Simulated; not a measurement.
Species: the actinium ion Ac+. Configuration: [Rn] 7s2.

All-electron calculation, Dirac Kohn-Sham, LDA (Slater exchange, Perdew-Wang correlation), spin-unpolarised, spherical densities, point nucleus; speed of light set to 274.072 atomic units (2 times the physical value, a model run). Program: a radial shooting solver on a logarithmic mesh with Libxc functionals.

Energy parts (hartree):
| part | energy |
|---|---|
| total | -24143.7582 |
| kinetic | 25036.9118 |
| electron-nucleus | -58102.3579 |
| Hartree | 9331.0697 |
| exchange-correlation | -409.3818 |

Orbitals (lengths in bohr, moments of r in powers of bohr; <r^-3> diverges for s and p1/2; r(max) is where P^2 peaks):
orbital  occ.  eigenvalue (hartree)      <r^2>       <r^4>   r(max)  <r^-3>
1s1/2       2             -3542.152  0.0003625   3.388e-07  0.01068       -
2s1/2       2             -619.2500   0.005530  0.00005179  0.05881       -
2p1/2       2             -598.1340   0.004016  0.00003168  0.04489       -
2p3/2       4             -574.5920   0.004305  0.00003581  0.04681   26670
3s1/2       2             -154.2959    0.03399    0.001720   0.1607       -
3p1/2       2             -144.1587    0.03097    0.001491   0.1503       -
3p3/2       4             -138.8607    0.03243    0.001630   0.1541    6112
3d3/2       4             -120.4476    0.02458    0.001047   0.1199    1102
3d5/2       6             -119.0714    0.02499    0.001079   0.1210    1040
4s1/2       2             -38.16188     0.1560     0.03469   0.3535       -
4p1/2       2             -33.56951     0.1571     0.03594   0.3503       -
4p3/2       4             -32.22689     0.1638     0.03905   0.3578    1554
4d3/2       4             -23.92809     0.1646     0.04174   0.3460   256.7
4d5/2       6             -23.61307     0.1668     0.04288   0.3484   240.7
4f5/2       6             -12.30728     0.1631     0.04797   0.2982   59.53
4f7/2       8             -12.22161     0.1643     0.04864   0.2993   58.62
5s1/2       2              -8.36632     0.6835      0.6566   0.7383       -
5p1/2       2              -6.64255     0.7540      0.8144   0.7641       -
5p3/2       4              -6.33794     0.7871      0.8879   0.7802   352.6
5d3/2       4              -3.46848      1.024       1.591   0.8517   46.88
5d5/2       6              -3.41148      1.039       1.639   0.8576   43.81
6s1/2       2              -1.52367      3.388       16.42    1.597       -
6p1/2       2              -1.04453      4.303       27.30    1.756       -
6p3/2       4              -0.99438      4.524       30.22    1.798   57.79
7s1/2       2              -0.32307      19.59       546.5    3.812       -

The highest occupied level is 7s1/2 at -8.791 eV. The density falls to 0.001 e/bohr^3 at r = 5.32 bohr.

The calculation behind this took 0.25 s (wall time) on one thread (processor not recorded).
